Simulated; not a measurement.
Exchange energies: the exact (Fock) value of the Kohn-Sham orbitals and density-functional approximations, in hartree. Species: As [Ar] 3d10 4s2 4p3; Mn2+ [Ar] 3d5; Hs2+ [Rn] 5f14 6d5 7s1. Method: non-relativistic Kohn-Sham, PBE, spin-polarised, spherical densities, point nucleus; computed with a radial shooting solver on a logarithmic mesh with Libxc functionals. Every spin shell is full or empty, so the densities are truly spherical. Functionals are evaluated on that one density, not self-consistently.

exact: As -81.3857; Mn2+ -50.6279; Hs2+ -561.004
LDA: As -76.817; Mn2+ -47.315; Hs2+ -542.34
PBE: As -81.149; Mn2+ -50.432; Hs2+ -559.08
PW86: As -81.563; Mn2+ -50.803; Hs2+ -558.20
OPTX: As -82.131; Mn2+ -50.912; Hs2+ -573.51
EV93: As -81.550; Mn2+ -50.926; Hs2+ -557.68
SCAN: As -81.655; Mn2+ -50.793; Hs2+ -560.79
r2SCAN: As -81.445; Mn2+ -50.661; Hs2+ -559.57
MS2: As -81.144; Mn2+ -50.566; Hs2+ -557.10

Cost: 3 timed runs behind this took 0.1 to 0.25 s of wall time each, on one thread (processor not recorded).
